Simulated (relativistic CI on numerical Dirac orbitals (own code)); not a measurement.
**Electric-dipole lines of No¹⁸⁺**

Calculated at this level of theory: Dirac-Coulomb-Breit CI, separate exchange-only KLI orbitals for each configuration, QED by a radiative potential, unscaled Slater integrals (own radial code, finite nucleus).

Configuration list (outside the closed core [Xe] 4f14 5d10): 5f4 6s2, 5f3 6s2 6p, 5f6, 5f5 6s, 5f4 6s 6p, 5f3 6s 6p2, 5f5 6p, 5f3 6s2 5g, 5f2 6s2 6p 6d, 5f3 6s2 6d, 5f2 6s2 6p 7s, 5f3 6s2 7s, 5f3 6s2 8s, 5f2 6s2 6f 7s, 5f2 6s2 6p2, 5f 6s2 6p3, 5f2 6s 6p3, 5f 6s2 5g 6p2, 5f 6s2 6p2 6d, 5f 6s2 6p2 7s, 5f2 6s2 7s2, 5f 6s2 6p 7s2, 5f2 6s 6p 7s2, 5f 6s2 5g 7s2, 5f 6s2 6d 7s2. Double excitations out of closed p, d and f shells are left out; levels of such configurations are missing from the list, as are those of other unlisted configurations, and high levels can miss mixing partners.

```csv
λ vac (Å),Lower,Upper,A (s⁻¹),gf,Branching (%)
373.63,5f4 6s2 5I_5 [3],5f4 6s 6p 3H°_4 [341],1.03e+09,1.94e-01,37.6
373.78,5f4 6s2 5I_6 [4],5f4 6s 6p 3I°_5 [388],7.95e+08,1.83e-01,43.9
378.67,5f4 6s2 5I_6 [4],5f5 6s 3K°_6 [369],4.03e+08,1.13e-01,37.1
379.57,5f4 6s2 5I_6 [4],5f4 6s 6p 3I°_5 [366],6.50e+08,1.54e-01,33.6
383.23,5f4 6s2 5I_5 [3],5f5 6s 5G°_4 [308],5.41e+08,1.07e-01,22.3
383.97,5f4 6s2 5I_7 [9],5f4 6s 6p 5G°_6 [384],9.56e+08,2.75e-01,50.4
385.16,5f4 6s2 5F_3 [7],5f4 6s 6p 7F°_2 [381],1.40e+09,1.56e-01,57.6
386.02,5f3 6s2 6p 5K_5 [8],5f5 6s 5F°_4 [378],7.73e+08,1.55e-01,41.2
386.29,5f4 6s2 3K_8 [12],5f5 6s 1K°_7 [398],7.79e+08,2.61e-01,46.3
386.45,5f4 6s2 5I_7 [9],5f4 6s 6p 3L°_7 [377],1.93e+09,6.47e-01,55.9
388.32,5f3 6s2 6p 5K_5 [8],5f5 6s 3H°_4 [368],1.27e+09,2.58e-01,63.7
388.89,5f4 6s2 5I_5 [3],5f4 6s 6p 5K°_5 [299],6.03e+08,1.50e-01,25.6
390.84,5f4 6s2 3G_4 [5],5f4 6s 6p 5F°_3 [344],7.00e+08,1.12e-01,24.5
401.34,5f4 6s2 3F_2 [2],5f4 6s 6p 5F°_2 [265],2.75e+09,3.32e-01,83.6
402.69,5f4 6s2 5I_4 [1],5f4 6s 6p 5H°_4 [233],1.61e+09,3.53e-01,57.3
405.40,5f4 6s2 3F_2 [2],5f4 6s 6p 5F°_1 [258],2.42e+09,1.79e-01,79.8
407.87,5f4 6s2 5I_4 [1],5f5 6s 5G°_3 [230],5.71e+08,9.97e-02,79.4
408.13,5f4 6s2 5I_4 [1],5f4 6s 6p 5H°_3 [229],3.39e+09,5.92e-01,95.6
420.64,5f4 6s2 5I_7 [9],5f4 6s 6p 5M°_7 [295],4.13e+08,1.64e-01,75.3
434.41,5f4 6s2 5I_5 [3],5f4 6s 6p 5H°_4 [233],1.03e+09,2.61e-01,36.5
```

Terms are leading LS components. Brackets give the number of a level in order of energy, since labels repeat. The list gives strong lines, with weight on those to low levels, without lines whose two gauges differ by over a factor of 2.5, among the lowest 400 of 8390 levels, so that lines to higher ones, which can be the strongest, are missing. Levels whose partners in the same complex of configurations lie outside the list can be far off, and so can their lines. Rates are taken at the computed energies, electric ones in the length gauge.

At this charge transitions that keep the count of f electrons are usually good to a few per cent. Terms inside the open d or f shell come out 10 to 20 % too wide with unscaled integrals. Levels that differ in their count of f electrons can be misplaced by several ten thousand cm⁻¹, since the correlation energy of f electrons is missing or only estimated; rates across such gaps can be off by orders of magnitude.

LS names give the leading component of a level, which can be under half, so a name can repeat, a term be missing and a line seem to break the LS rules.

Cost: the run behind this took 7.4 s (wall time) on one thread of Intel Xeon 6975P-C (Granite Rapids). The host was shared with other jobs.
